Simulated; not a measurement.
A set of 12 reactions (ligand exchange), with CCSD(T)/CBS values in kJ/mol:

```json
{"reaction": "`C=C=[CH][GeH3]` + `[GeH3][TeH]` → `[GeH3][Te][GeH3]` + `C=C=C`", "ΔE": "-72.3"}
{"reaction": "`FB(F)S` + `BO` → `BOB(F)S` + H–F", "ΔE": "35.7"}
{"reaction": "`[F][In]([F])[O]CC(F)(F)F` + H₂Se → `[F][In]([F])[SeH]` + `OCC(F)(F)F`", "ΔE": "-85.0"}
{"reaction": "`BN([SiH3])C=C` + `C=CS` → `BSC=C` + `C=CN[SiH3]`", "ΔE": "28.4"}
{"reaction": "`FC/C=N\\[SiH3]` + `[NH2][GeH2][OH]` → `[OH][GeH2][NH][SiH3]` + `N=CCF`", "ΔE": "-39.6"}
{"reaction": "`BN([SiH3])C=C` + `[OH][GeH]` → `[SiH3][O][GeH]` + `BNC=C`", "ΔE": "-58.9"}
{"reaction": "`N=C(O)[CH2][SnH3]` + `C#CN` → `C#C[NH][SnH3]` + `CC(=N)O`", "ΔE": "-20.4"}
{"reaction": "`O[SiH2][Si](O)(F)F` + `[NH2][GaH][OH]` → `[NH2][GaH][O][SiH2]O` + `O[SiH](F)F`", "ΔE": "-158.1"}
{"reaction": "`[F][GeH2][NH][GeH3]` + NH₃ → `[NH2][GeH2][F]` + `[NH2][GeH3]`", "ΔE": "14.3"}
{"reaction": "`FB(F)N[SiH3]` + `[OH][Al]([OH])[Cl]` → `[OH][Al]([Cl])[O][SiH3]` + `NB(F)F`", "ΔE": "-63.7"}
{"reaction": "`NBCF` + `PS` → `NBPS` + `CF`", "ΔE": "1.1"}
{"reaction": "`[SiH3][Al]([Cl])[Cl]` + `[OH][Mg][F]` → `[F][Mg][O][SiH3]` + `[Cl][AlH][Cl]`", "ΔE": "-110.1"}
```

Isolated molecules relaxed with PBE0-D4/def2-TZVP; ΔE leaves out vibrations. CCSD(T)/CBS adds triple-zeta CCSD(T) − MP2 to the extrapolated MP2 energy (def2 sets, frozen cores). This one scheme is used for every species. DFT in def2-TZVPP. B3LYP here is the variant with VWN-RPA as its local correlation; programs differ in this. Elements past krypton have def2 core potentials. For Ga, Ge, In, Mg, Se, Sn, Te outer-core shells are correlated without core-valence functions, which leaves a few kJ/mol of doubt a bond. Scalar relativity is left out up to krypton. One conformer a species, not always the lowest. Close contacts that the SMILES don't draw, and that count in the energies: F···In 2.52 Å in `[F][In]([F])[O]CC(F)(F)F`.

Task: Give the mean, mean absolute and largest difference (level minus CCSD(T)/CBS, kJ/mol) for: PBE-D4, r2SCAN-D4, PBE0-D4, B2PLYP, PBE, r2SCAN, PBE0, B3LYP, HF/def2-TZVPP, MP2/def2-TZVPP, SCS-MP2/def2-TZVPP, CCSD(T)/def2-TZVPP, MP2/CBS(def2), CCSD/CBS(def2). (Estimate.)

Result: Computed: 
```csv
level,mean,mean absolute,largest
PBE-D4,4.7,9.3,29.1
r2SCAN-D4,0.7,4.6,9.9
PBE0-D4,1.8,6.9,20.1
B2PLYP,-1.6,5.0,10.1
PBE,4.0,10.4,30.7
r2SCAN,0.5,5.2,11.2
PBE0,1.2,8.1,19.2
B3LYP,-1.4,7.8,-14.4
HF/def2-TZVPP,-8.6,12.3,-26.0
MP2/def2-TZVPP,-1.5,2.9,-11.3
SCS-MP2/def2-TZVPP,-2.1,4.0,-12.1
CCSD(T)/def2-TZVPP,0.7,1.8,6.6
MP2/CBS(def2),-2.2,3.0,-7.4
CCSD/CBS(def2),-1.0,1.7,-3.9
```

The largest T1 diagnostic in the set is 0.016, for `[OH][GeH]` (customary mark 0.02).

CCSD(T)/CBS is a level of theory with its own doubt, and the functionals carry their triple-zeta basis error, so these figures describe this set and don't rank the functionals.

Wall times of runs on species here (2 to 13 atoms): PBE-D4/def2-TZVPP single point (47 runs), 0.2 to 5.5 s each on 2 to 4 threads, plus one NVIDIA H100 GPU for 2 of the runs; r2SCAN-D4/def2-TZVPP single point (47 runs), 0.5 to 12 s each on 2 to 4 threads, plus one NVIDIA H100 GPU for 2 of the runs; PBE0-D4/def2-TZVP relaxation (47 runs), 0.76 to 82 s each on 2 to 4 threads, plus one NVIDIA H100 GPU for 4 of the runs; PBE0-D4/def2-TZVP vibrational analysis (42 runs), 1.2 s to 4 min each on 2 to 4 threads, plus one NVIDIA H100 GPU for 4 of the runs. They ran on various AMD EPYC, Arm Neoverse and Intel Xeon processors (where recorded). Some hosts and some GPUs were shared with other jobs. The program was a development build.
